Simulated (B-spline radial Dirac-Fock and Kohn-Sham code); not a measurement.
# Magnetic form factor of the 3d shell of Ac⁶⁶⁺

System: actinium as Ac⁶⁶⁺ in the configuration [Ar] 3d5.

Calculated with a radial atomic solver, using configuration-average Dirac-Fock orbitals. ⟨j_K⟩ is the integral of the 3d radial density with the spherical Bessel function j_K(4πsr), s = sin θ/λ.

```
s (Å⁻¹)    ⟨j0⟩    ⟨j2⟩    ⟨j4⟩
      0  1.0000  0.0000  0.0000
   0.08  0.9990  0.0004  0.0000
   0.09  0.9987  0.0005  0.0000
   0.11  0.9981  0.0008  0.0000
   0.14  0.9970  0.0012  0.0000
   0.17  0.9955  0.0018  0.0000
    0.2  0.9938  0.0025  0.0000
   0.25  0.9903  0.0039  0.0000
    0.3  0.9861  0.0055  0.0000
   0.36  0.9800  0.0079  0.0000
   0.44  0.9703  0.0118  0.0001
   0.54  0.9557  0.0176  0.0001
   0.65  0.9364  0.0251  0.0003
   0.79  0.9075  0.0362  0.0006
   0.96  0.8665  0.0518  0.0012
   1.17  0.8082  0.0732  0.0025
   1.42  0.7307  0.1006  0.0051
```

Radial moments of the shell: ⟨r²⟩ = 0.02111, ⟨r⁴⟩ = 0.0007460, ⟨r⁶⟩ = 3.972e-05 in powers of bohr.
